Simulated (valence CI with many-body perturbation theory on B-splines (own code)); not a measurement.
## E1 transitions of Cn79+

Computed by configuration interaction combined with many-body perturbation theory (CI+MBPT): five valence electrons over a frozen Dirac-Fock core [Ar] 3d10, radial functions for each j: 9 s, 9 p, 8 d, 6 f, 3 g, 1 h, with the one-electron correlation potential Σ1 (screened to all orders), the two-electron term Σ2, the three-electron term Σ3, Breit, model QED; selected single and double excitations, second order for the rest (own B-spline code, finite nucleus).

The last digits are not significant, and no measured levels were compared; by estimate large intervals hold to a few tenths of a per cent, small ones and those within an open d or f shell to about a per cent. Among the levels kept, up to 610 cm⁻¹ of a level comes from second order outside the variational space, and about a tenth of that is noise between levels of different J, which matters for small intervals. The start configuration was taken from a lighter ion of the sequence.

Lines 51 to 100 of 249 in falling wavelength, among levels below 1784.8 eV, chosen from the strongest by gf and those to the six lowest levels. Wavelengths and rates use the calculated energies. Electric multipoles are in the length gauge, E1 and E2 with the static RPA response of the core. Weak lines are less certain than strong ones. Lines between different terms over intervals too small for the method are left out, as are lines whose strength nearly cancels. Where a level lies close to another of its J and parity, the split of strength between their lines is uncertain. The highest levels of a list are the least certain.

Levels are named by their leading jj configuration (3d3/2^4 stands for four electrons in 3d with j = 3/2), which in mixed levels can hold well under half, so a name can repeat and another be missing. Letters in brackets count levels of one name in rising energy.

| λ vac (nm) | Upper | Lower | A (s⁻¹) | S (a.u.) with core polarisation | S without |
| --- | --- | --- | --- | --- | --- |
| 4.649 | (4s 4p1/2^2 4p3/2 4d3/2) J=5/2 [a] | (4s 4p1/2^2 4p3/2^2) J=3/2 | 2.29e+10 | 6.80e-03 | 7.11e-03 |
| 4.625 | (4s 4p1/2^2 4d3/2^2) J=3/2 | (4s 4p1/2^2 4p3/2 4d3/2) J=5/2 [b] | 7.10e+10 | 1.39e-02 | 1.45e-02 |
| 4.610 | (4s 4p1/2^2 4p3/2 4d3/2) J=3/2 [a] | (4s 4p1/2^2 4p3/2^2) J=1/2 | 2.04e+10 | 3.94e-03 | 4.10e-03 |
| 4.607 | (4s^2 4p1/2 4d3/2^2) J=5/2 | (4s^2 4p1/2 4p3/2 4d3/2) J=5/2 [b] | 2.32e+10 | 6.72e-03 | 7.00e-03 |
| 4.344 | (4s 4p1/2^2 4d3/2^2) J=5/2 | (4s 4p1/2^2 4p3/2 4d3/2) J=3/2 [b] | 5.87e+10 | 1.42e-02 | 1.48e-02 |
| 4.338 | (4s^2 4p1/2 4d3/2 4d5/2) J=3/2 [a] | (4s^2 4p1/2 4p3/2 4d5/2) J=5/2 [b] | 2.46e+10 | 3.96e-03 | 4.11e-03 |
| 4.315 | (4s^2 4p1/2 4p3/2 4d3/2) J=5/2 [a] | (4s^2 4p1/2 4p3/2^2) J=5/2 | 4.81e+10 | 1.14e-02 | 1.19e-02 |
| 4.285 | (4s^2 4p1/2 4p3/2 4d3/2) J=3/2 [a] | (4s^2 4p1/2 4p3/2^2) J=5/2 | 4.76e+10 | 7.39e-03 | 7.69e-03 |
| 4.279 | (4s 4p1/2^2 4d3/2^2) J=1/2 | (4s 4p1/2^2 4p3/2 4d3/2) J=1/2 [b] | 5.99e+10 | 4.63e-03 | 4.83e-03 |
| 4.251 | (4s 4p1/2^2 4p3/2^2) J=5/2 | (4s^2 4p1/2^2 4f7/2) J=7/2 | 6.24e+07 | 1.42e-05 | 1.49e-05 |
| 4.247 | (4s^2 4p1/2 4d3/2 4d5/2) J=7/2 [a] | (4s^2 4p1/2 4p3/2 4d5/2) J=5/2 [a] | 2.19e+10 | 6.63e-03 | 6.88e-03 |
| 4.233 | (4s 4p1/2^2 4p3/2 4d3/2) J=3/2 [b] | (4s 4p1/2^2 4p3/2^2) J=3/2 | 6.74e+10 | 1.01e-02 | 1.05e-02 |
| 4.212 | (4s 4p1/2^2 4p3/2 4d3/2) J=3/2 [b] | (4s 4p1/2^2 4p3/2^2) J=1/2 | 2.66e+10 | 3.93e-03 | 4.09e-03 |
| 4.196 | (4s 4p1/2^2 4p3/2 4d3/2) J=5/2 [a] | (4s 4p1/2^2 4p3/2^2) J=5/2 | 3.75e+10 | 8.20e-03 | 8.51e-03 |
| 4.186 | (4s^2 4p1/2 4p3/2 4d3/2) J=5/2 [a] | (4s^2 4p1/2 4p3/2^2) J=3/2 | 1.65e+08 | 3.59e-05 | 3.80e-05 |
| 4.184 | (4s 4p1/2^2 4p3/2 4d3/2) J=3/2 [a] | (4s 4p1/2^2 4p3/2^2) J=5/2 | 8.03e+10 | 1.16e-02 | 1.21e-02 |
| 4.174 | (4s^2 4p1/2 4p3/2 4d3/2) J=7/2 | (4s^2 4p1/2 4p3/2^2) J=5/2 | 1.65e+10 | 4.74e-03 | 4.93e-03 |
| 4.173 | (4s^2 4p1/2 4d3/2^2) J=1/2 | (4s^2 4p1/2 4p3/2 4d3/2) J=1/2 [b] | 5.45e+10 | 3.91e-03 | 4.07e-03 |
| 4.158 | (4s^2 4p1/2 4p3/2 4d3/2) J=3/2 [a] | (4s^2 4p1/2 4p3/2^2) J=3/2 | 2.79e+10 | 3.96e-03 | 4.11e-03 |
| 4.157 | (4s^2 4p1/2 4p3/2 4d3/2) J=1/2 [a] | (4s^2 4p1/2 4p3/2^2) J=3/2 | 3.27e+10 | 2.32e-03 | 2.41e-03 |
| 4.155 | (4s^2 4p1/2 4d3/2 4d5/2) J=7/2 [a] | (4s^2 4p1/2 4p3/2 4d5/2) J=9/2 | 2.17e+10 | 6.14e-03 | 6.39e-03 |
| 4.150 | (4s 4p1/2^2 4d3/2^2) J=1/2 | (4s 4p1/2^2 4p3/2 4d3/2) J=3/2 [b] | 7.09e+10 | 5.00e-03 | 5.20e-03 |
| 4.149 | (4s^2 4p1/2^2 4d3/2) J=3/2 | (4s^2 4p1/2^2 4p3/2) J=3/2 | 7.81e+10 | 1.10e-02 | 1.14e-02 |
| 4.140 | (4s^2 4p1/2 4p3/2 4f5/2) J=7/2 [a] | (4s^2 4p1/2 4p3/2 4d5/2) J=7/2 [b] | 2.51e+10 | 7.03e-03 | 7.30e-03 |
| 4.122 | (4s 4p1/2^2 4d3/2^2) J=3/2 | (4s 4p1/2^2 4p3/2 4d3/2) J=3/2 [a] | 6.54e+10 | 9.04e-03 | 9.41e-03 |
| 4.111 | (4s 4p1/2^2 4d3/2^2) J=5/2 | (4s 4p1/2^2 4p3/2 4d3/2) J=7/2 | 5.01e+10 | 1.03e-02 | 1.07e-02 |
| 4.107 | (4s 4p1/2^2 4p3/2 4d3/2) J=1/2 [b] | (4s 4p1/2^2 4p3/2^2) J=3/2 | 6.11e+10 | 4.18e-03 | 4.35e-03 |
| 4.106 | (4s^2 4p1/2 4d3/2 4d5/2) J=9/2 | (4s^2 4p1/2 4p3/2 4d5/2) J=9/2 | 7.90e+10 | 2.70e-02 | 2.80e-02 |
| 4.081 | (4s^2 4p1/2 4d3/2^2) J=5/2 | (4s^2 4p1/2 4p3/2 4d3/2) J=3/2 [a] | 3.32e+10 | 6.68e-03 | 6.92e-03 |
| 4.058 | (4s 4p1/2^2 4p3/2 4d3/2) J=7/2 | (4s 4p1/2^2 4p3/2^2) J=5/2 | 2.40e+10 | 6.34e-03 | 6.61e-03 |
| 4.054 | (4s^2 4p1/2 4d3/2^2) J=5/2 | (4s^2 4p1/2 4p3/2 4d3/2) J=5/2 [a] | 4.64e+10 | 9.15e-03 | 9.51e-03 |
| 4.046 | (4s^2 4p1/2 4d3/2^2) J=3/2 | (4s^2 4p1/2 4p3/2 4d3/2) J=3/2 [b] | 2.94e+10 | 3.85e-03 | 3.98e-03 |
| 4.018 | (4s^2 4p1/2 4d3/2 4d5/2) J=7/2 [a] | (4s^2 4p1/2 4p3/2 4d5/2) J=7/2 [a] | 1.55e+10 | 3.96e-03 | 4.10e-03 |
| 3.988 | (4s^2 4p1/2 4d3/2^2) J=3/2 | (4s^2 4p1/2 4p3/2 4d3/2) J=5/2 [b] | 4.06e+10 | 5.09e-03 | 5.30e-03 |
| 3.978 | (4s 4p1/2^2 4d3/2^2) J=5/2 | (4s 4p1/2^2 4p3/2 4d3/2) J=5/2 [a] | 5.85e+10 | 1.09e-02 | 1.13e-02 |
| 3.903 | (4s^2 4p1/2^2 4f5/2) J=5/2 | (4s^2 4p1/2^2 4d5/2) J=5/2 | 2.84e+10 | 4.99e-03 | 5.17e-03 |
| 3.825 | (4s 4p1/2^2 4d3/2^2) J=1/2 | (4s 4p1/2^2 4p3/2 4d3/2) J=3/2 [a] | 7.59e+10 | 4.19e-03 | 4.36e-03 |
| 3.725 | (4s^2 4p1/2 4p3/2 4d3/2) J=5/2 [b] | (4s^2 4p1/2 4p3/2^2) J=3/2 | 1.34e+10 | 2.05e-03 | 2.13e-03 |
| 3.675 | (4s^2 4p1/2 4p3/2 4d3/2) J=3/2 [b] | (4s^2 4p1/2 4p3/2^2) J=3/2 | 4.09e+09 | 4.01e-04 | 4.11e-04 |
| 3.674 | (4s^2 4p1/2 4p3/2 4f5/2) J=7/2 [b] | (4s^2 4p1/2 4p3/2 4d5/2) J=7/2 [a] | 3.92e+10 | 7.68e-03 | 7.94e-03 |
| 3.661 | (4s^2 4p1/2 4p3/2 4d3/2) J=1/2 [b] | (4s^2 4p1/2 4p3/2^2) J=3/2 | 6.23e+10 | 3.02e-03 | 3.13e-03 |
| 3.532 | (4s 4p1/2^2 4p3/2^2) J=5/2 | (4s^2 4p1/2^2 4f5/2) J=5/2 | 2.39e+08 | 3.11e-05 | 3.27e-05 |
| 3.310 | (4s^2 4p1/2 4p3/2 4d3/2) J=5/2 [a] | (4s^2 4p1/2^2 4f7/2) J=7/2 | 6.01e+06 | 6.45e-07 | 6.72e-07 |
| 3.288 | (4s^2 4p1/2^2 4f7/2) J=7/2 | (4s^2 4p1/2^2 4d5/2) J=5/2 | 7.52e+11 | 1.06e-01 | 1.09e-01 |
| 3.264 | (4s 4p1/2^2 4p3/2^2) J=3/2 | (4s^2 4p1/2^2 4f5/2) J=5/2 | 2.55e+08 | 1.75e-05 | 1.84e-05 |
| 3.226 | (4s^2 4p1/2 4p3/2 4d3/2) J=7/2 | (4s^2 4p1/2^2 4f7/2) J=7/2 | 4.91e+07 | 6.52e-06 | 6.86e-06 |
| 3.014 | (4s^2 4p1/2 4p3/2 4d3/2) J=5/2 [b] | (4s^2 4p1/2^2 4f7/2) J=7/2 | 5.93e+06 | 4.81e-07 | 5.26e-07 |
| 2.857 | (4s^2 4p1/2 4p3/2 4d3/2) J=5/2 [a] | (4s^2 4p1/2^2 4f5/2) J=5/2 | 3.18e+07 | 2.19e-06 | 2.30e-06 |
| 2.843 | (4s^2 4p1/2 4p3/2 4d3/2) J=3/2 [a] | (4s^2 4p1/2^2 4f5/2) J=5/2 | 3.59e+08 | 1.63e-05 | 1.69e-05 |
| 2.794 | (4s^2 4p1/2 4p3/2 4d3/2) J=7/2 | (4s^2 4p1/2^2 4f5/2) J=5/2 | 9.34e+08 | 8.04e-05 | 8.44e-05 |

Time and hardware: the calculation behind this needed 5.6 min (wall time) on one thread of AMD EPYC 7R43 (Zen 3). The host was shared with other jobs.
